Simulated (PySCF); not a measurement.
Compound: B(SbMe3)H3, C₃H₁₂BSb.
Bonds: B1–Sb2, Sb2–C3, Sb2–C4, Sb2–C5. Hydrogens: H15, H16, H17 on B1; H6, H7, H8 on C3; H9, H10, H11 on C4; H12, H13, H14 on C5.

Computed, not measured: PBE0-D3(BJ)/def2-SVP geometry optimisation, gas phase, def2 core potentials past Kr in PySCF.

Task: What internal coordinates does the optimisation give?

Result: 
```csv
bond,length (pm)
B1–Sb2,223.8
"B1–H15, B1–H16, B1–H17",122.1
"Sb2–C3, Sb2–C4, Sb2–C5",214.2
C3–H6 and 8 like bonds,109.9
```

Bonds in one row agree within 1 pm and their mean is given. A selection of angles:
```csv
angle,degrees
Sb2–B1–H15,102.6
H15–B1–H16,115.2
B1–Sb2–C3,117.4
C3–Sb2–C4,99.9
Sb2–C3–H6,110.4
H6–C3–H7,109.7
```

All 3 C–Sb bonds measure 2.142 to 2.143 Å. B1 (boron bonded to Sb and 3 H) is distorted tetrahedral (angles from 102.6° to 115.4°). Sb2 (antimony bonded to B and 3 C) is distorted tetrahedral (angles from 99.9° to 118.1°).

Point group: near C3v, missed by 0.10 Å at most; the miss may be what the optimiser left on a soft mode (C3 holds within 0.08 Å). No PBE0-D3(BJ)/def2-SVP frequencies stand behind this structure, so it isn't proved a minimum.

Timing: the PBE0-D3(BJ)/def2-SVP geometry optimisation behind this (17 atoms in its input) took 78 s of wall time on one thread of Arm Neoverse V1, with a peak memory of 0.56 GiB. The host was shared, so the time is rough.
